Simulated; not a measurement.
Here is a job for the program.
Input:
```yaml
crystal:
  periodic: [false, false, false]
  atoms:
    - {symbol: C, position_ang: [1.47851571, 0.68060766, -0.01630759]}
    - {symbol: C, position_ang: [-0.04245140, 0.78349808, 0.00269481]}
    - {symbol: S, position_ang: [-0.84017842, -0.83808993, 0.00801552]}
    - {symbol: H, position_ang: [-0.36088747, 1.34165179, 0.89662847]}
    - {symbol: H, position_ang: [-0.38275106, 1.34657790, -0.88002358]}
    - {symbol: H, position_ang: [1.94944808, 1.67086100, -0.01935725]}
    - {symbol: H, position_ang: [1.82117664, 0.13041291, 0.85952564]}
    - {symbol: H, position_ang: [1.79948264, 0.13530081, -0.90334496]}
basis:
  gaussian:
    orbitals: cc-pVDZ
hamiltonian:
  xc: r2scan
total_charge: -1
```

### Question
What does this run give for the number of basis functions, total energy?

### Answer

```
Item                             Result
-------------------------  ------------
number of basis functions            71
total energy               -477.3450 Eh
```

A gas-phase anion may not be bound at this level; its values then depend on the basis.
